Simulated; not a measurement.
Ideal-gas functions of CH4FGaInN, SMILES `N=[C]([InH2])[GaH][F]` at 400 K and 1 bar, from a frequency run at PBE0-D4/def2-TZVP.

Molar mass 233.59 g/mol, point group Cs (symmetry number 1), electronic degeneracy 1, moments of inertia 78.256, 943.46, 1012.179 u Å². Harmonic wavenumbers (cm⁻¹, unscaled): 46, 55, 100, 138, 189, 264, 333, 369, 486, 513, 559, 585, 649, 763, 863, 1265, 1596, 1830, 1834, 2003, 3354.

Use S(trans) = R[1.5 ln M + 2.5 ln T − 1.1517]; rotational temperatures θ = 24.2544 K / I; S(rot) = R[ln(√π/σ · √(T³/θAθBθC)) + 1.5]; for each mode x = 1.438777 ν̃/T, S = R[x/(eˣ − 1) − ln(1 − e⁻ˣ)] and H = RT x/(eˣ − 1); 1 cm⁻¹ = 0.0119627 kJ/mol; R = 8.31446 J/(mol·K).

**Question.** By hand: the entropy, in J/(mol·K).

**Answer.** Translation 183.0. Rotation: θ = 0.3099, 0.0257, 0.024 K, giving 127.6. Vibration, mode by mode: 23.28, 21.80, 16.86, 14.22, 11.68, 9.05, 7.29, 6.55, 4.65, 4.31, 3.78, 3.51, 2.93, 2.12, 1.59, 0.49, 0.18, 0.09, 0.09, 0.05, 0.00, in all 134.5. Electronic 0.0. Sum 445.1 J/(mol·K).

**Question.** By hand: H − E and G − E in kJ/mol, counted from the electronic energy.

**Answer.** Zero-point energy ½ × 17794 × 0.0119627 = 106.4; thermal vibration 25.7; translation, rotation and pV give 4 RT = 13.3. H − E = 145.4 kJ/mol, and G − E = 145.4 − 400 × 445.1/1000 = -32.6 kJ/mol.

Vibration gives 30 % of the entropy, 76.2 J/(mol·K) of it from the modes under 150 cm⁻¹: soft modes count most, and the harmonic formula is weakest for them. The sum counts one conformer and one mirror image; others add a mixing term.

Wall-clock times of runs on this molecule (9 atoms): PBE0-D4/def2-TZVP vibrational analysis, 3.5 min; PBE0-D4/def2-TZVP relaxation, 3.9 min. They ran on 4 threads of Arm Neoverse V1. The hosts were shared, and the program was a development build.
